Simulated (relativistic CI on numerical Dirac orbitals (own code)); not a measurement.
Radial Dirac CI calculation of Cn LVI.

Command:

```sh
python run_levels.py task.json out
```

Input:

```
atom Cn  Z=112  charge=55  electrons=57
nucleus A=285  rms_radius_fm=6.0716
hamiltonian dirac-coulomb  breit=on  qed=on  c_scale=1
orbitals kli  potential=per-configuration
slater_scale 1
correlation none
mixing on
grid step=0.0125 r_max=2.7
scf mixing=0.4 start=green max_iterations=85 tolerance=0.3 node_fill=0.05
configurations
  [Kr] 4d10 4f11
  [Kr] 4d9 4f12
  [Kr] 4d8 4f13
end
```

Output:

```
SCF 1: [Kr] 4d10 4f11
 iter      energy (Ha)   residual   last orbital (Ha)
    1    -44628.401058   1.05e+01   -225.66209
    2    -45127.581048   5.75e+00   -173.03048
    3    -45321.303549   4.49e-01   -121.90106
    4    -45323.324537   3.02e-01   -124.54901
    5    -45323.774380   1.58e-02   -122.16490
SCF 2: [Kr] 4d9 4f12
 iter      energy (Ha)   residual   last orbital (Ha)
    1    -44603.131393   1.05e+01   -225.66209
    2    -45106.178558   5.76e+00   -172.88236
    3    -45300.794507   4.57e-01   -121.70916
    4    -45302.921748   3.06e-01   -124.39089
    5    -45303.385133   1.62e-02   -121.96907
SCF 3: [Kr] 4d8 4f13
 iter      energy (Ha)   residual   last orbital (Ha)
    1    -44577.620965   1.06e+01   -225.66209
    2    -45084.606948   5.76e+00   -172.73431
    3    -45280.123689   4.65e-01   -121.51898
    4    -45282.362838   3.10e-01   -124.23486
    5    -45282.840246   1.67e-02   -121.77480
orbital energies (Ha): 3d5/2 -316.3067  4s -196.3637  4p1/2 -187.8369  4p3/2 -158.5551  4d3/2 -145.3549  4d5/2 -140.4224  4f5/2 -123.6974  4f7/2 -122.1649
configuration averages (Ha): Dirac-Coulomb, Breit, QED
  4d10 4f11                   -45323.774380   78.015638   56.700691
  4d9 4f12                    -45303.385133   77.916305   56.694501
  4d8 4f13                    -45282.840246   77.820030   56.688331
levels: no., configuration, term, J, E (cm-1), weight
   1 4d10 4f11              4I*  15/2             0.0  0.74
   2 4d10 4f11              2G*  9/2          48326.5  0.47
   3 4d10 4f11              2H*  11/2         70518.3  0.50
   4 4d10 4f11              2P*  3/2          82260.4  0.39
   5 4d10 4f11              2D*  5/2         145089.0  0.59
   6 4d10 4f11              2F*  7/2         179972.4  0.50
   7 4d10 4f11              4I*  13/2        298411.3  0.91
   8 4d10 4f11              2H*  9/2         345195.4  0.40
   9 4d10 4f11              2H*  11/2        357276.8  0.38
  10 4d10 4f11              4F*  7/2         362261.3  0.62
  11 4d10 4f11              2K*  15/2        367793.1  0.52
  12 4d10 4f11              4S*  3/2         371907.8  0.48
  13 4d10 4f11              4G*  9/2         393520.2  0.69
  14 4d10 4f11              2D*  5/2         400851.3  0.53
lowest total energy -45191.351083 Ha
end: converged
```

Against the reference input this run has: SCF tolerance 0.3. The reference run ends at -45191.355426 Ha with Breit and QED terms. The iteration limit was 85 against 150. This setting is bad on purpose; its numbers may not be properties of the ion.
